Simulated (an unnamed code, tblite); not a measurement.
Removing and adding an electron: fac-VBr3(py)3 (C15H15Br3N3V). Total charge 0; triplet. Geometry: PBE-D4/def2-SVP. The unnamed code, gas phase; energy differences of separate SCF runs; the oxidised species is a doublet (the quartet lies 0.60 eV higher at PBE0-D4/def2-TZVP); the reduced species is a quartet (the doublet lies 0.62 eV higher at PBE0-D4/def2-TZVP).

```tsv
atom	x (Å)	y (Å)	z (Å)
V1	0.376	-1.061	-1.619
Br2	0.159	-0.033	-3.820
N3	0.339	-1.462	0.502
C4	0.014	-0.529	1.428
C5	-0.022	-0.801	2.798
C6	0.291	-2.096	3.241
C7	0.630	-3.063	2.285
C8	0.644	-2.715	0.930
H9	-0.225	0.474	1.046
H10	-0.294	-0.002	3.503
H11	0.271	-2.345	4.313
H12	0.884	-4.092	2.576
H13	0.901	-3.438	0.142
Br14	2.533	-2.196	-1.877
N15	-1.609	-0.148	-1.122
C16	-1.960	1.104	-1.490
C17	-3.186	1.686	-1.147
C18	-4.105	0.942	-0.394
C19	-3.752	-0.363	-0.022
C20	-2.503	-0.867	-0.402
H21	-1.238	1.643	-2.118
H22	-3.412	2.708	-1.483
H23	-5.081	1.366	-0.114
H24	-4.438	-1.001	0.554
H25	-2.205	-1.900	-0.165
Br26	-0.848	-3.140	-2.092
N27	1.587	0.718	-0.980
C28	2.540	0.539	-0.032
C29	3.356	1.575	0.432
C30	3.203	2.861	-0.104
C31	2.239	3.046	-1.104
C32	1.463	1.955	-1.512
H33	2.669	-0.489	0.332
H34	4.113	1.360	1.201
H35	3.832	3.696	0.237
H36	2.090	4.024	-1.585
H37	0.743	2.047	-2.340
```

The xTB rows come from tblite. Single mean-field runs in def2-TZVP are fitted with def2-universal-jkfit. HOMO above LUMO, or a gap near zero within one spin, warns that the state may not be the lowest or that an electron is smeared out.

(1) Estimate orbital energies and vertical ionisation energies and electron affinities at: GFN1-xTB; GFN2-xTB; LDA (SPW92)/def2-TZVP; PBE-D4/def2-TZVP; BLYP-D4/def2-TZVP; r2SCAN-D4/def2-TZVP; PBE0-D4/def2-TZVP; r2SCAN0-D4/def2-TZVP.

Results:

(1) 
```json
{"level": "GFN1-xTB", "−HOMO (eV)": "–", "vertical IE (eV)": "11.13", "−LUMO (eV)": "–", "vertical EA (eV)": "6.67", "HOMO–LUMO gap (eV)": "–", "IE − EA (eV)": "4.46", "remarks": "–"}
{"level": "GFN2-xTB", "−HOMO (eV)": "–", "vertical IE (eV)": "11.00", "−LUMO (eV)": "–", "vertical EA (eV)": "6.81", "HOMO–LUMO gap (eV)": "–", "IE − EA (eV)": "4.19", "remarks": "–"}
{"level": "LDA (SPW92)/def2-TZVP", "−HOMO (eV)": "4.23", "vertical IE (eV)": "–", "−LUMO (eV)": "4.08", "vertical EA (eV)": "2.02", "HOMO–LUMO gap (eV)": "0.15", "IE − EA (eV)": "–", "remarks": "HOMO above zero (-1 quartet), gap within one spin near zero (triplet)"}
{"level": "PBE-D4/def2-TZVP", "−HOMO (eV)": "4.14", "vertical IE (eV)": "6.25", "−LUMO (eV)": "3.74", "vertical EA (eV)": "1.85", "HOMO–LUMO gap (eV)": "0.39", "IE − EA (eV)": "4.41", "remarks": "HOMO above zero (-1 quartet)"}
{"level": "BLYP-D4/def2-TZVP", "−HOMO (eV)": "3.98", "vertical IE (eV)": "6.13", "−LUMO (eV)": "3.51", "vertical EA (eV)": "1.70", "HOMO–LUMO gap (eV)": "0.46", "IE − EA (eV)": "4.43", "remarks": "HOMO above zero (-1 quartet)"}
{"level": "r2SCAN-D4/def2-TZVP", "−HOMO (eV)": "4.58", "vertical IE (eV)": "6.60", "−LUMO (eV)": "3.67", "vertical EA (eV)": "1.93", "HOMO–LUMO gap (eV)": "0.91", "IE − EA (eV)": "4.67", "remarks": "–"}
{"level": "PBE0-D4/def2-TZVP", "−HOMO (eV)": "5.96", "vertical IE (eV)": "7.04", "−LUMO (eV)": "2.46", "vertical EA (eV)": "1.80", "HOMO–LUMO gap (eV)": "3.50", "IE − EA (eV)": "5.24", "remarks": "–"}
{"level": "r2SCAN0-D4/def2-TZVP", "−HOMO (eV)": "6.31", "vertical IE (eV)": "7.35", "−LUMO (eV)": "2.44", "vertical EA (eV)": "1.92", "HOMO–LUMO gap (eV)": "3.87", "IE − EA (eV)": "5.43", "remarks": "spin-contaminated (⟨S²⟩ 0.84) (+1 doublet)"}
```

Relaxing the oxidised species (PBE-D4/def2-SVP) changes its energy by -0.14 eV at PBE-D4/def2-TZVP, so the adiabatic ionisation energy to this nearest minimum is 6.11 eV. At PBE0-D4/def2-TZVP it is 6.83 eV.  Run but left out: LDA (SPW92)/def2-TZVP (charge +1 doublet: an occupied level 0.01 eV above an empty one).   A HOMO above zero means that the electron is unbound at that level or that self-interaction error raises the level; the energy of removing that electron tells which. HOMO and LUMO are the levels of the spin that leaves or enters (xTB has no such levels and no spin-polarisation term). Other spin states of the ions may lie lower, which would lower the ionisation energy or raise the affinity. Raw xTB energy differences between charge states are shifted by several eV; the methods need an empirical correction for them. Sets without diffuse functions give affinities that are too small.

Timing: timed runs behind this (inputs of 37 atoms), on threads of AMD EPYC 7R13, plus one NVIDIA H100 GPU. Among them: BLYP-D4/def2-TZVP single point in the unnamed code (3 runs), 16 to 24 s each on one NVIDIA H100 GPU, with 2 threads; PBE-D4/def2-TZVP single point in the unnamed code (4 runs), 19 to 34 s each on one NVIDIA H100 GPU, with 2 threads; r2SCAN-D4/def2-TZVP single point in the unnamed code (3 runs), 19 to 29 s each on one NVIDIA H100 GPU, with 2 threads; PBE0-D4/def2-TZVP single point in the unnamed code (3 runs), 21 to 44 s each on one NVIDIA H100 GPU, with 2 threads; r2SCAN0-D4/def2-TZVP single point in the unnamed code (3 runs), 26 to 49 s each on one NVIDIA H100 GPU, with 2 threads. The times give a sense of scale, and aren't a controlled comparison. The hosts and some GPUs were shared, so the times are rough. The unnamed code was a development build.
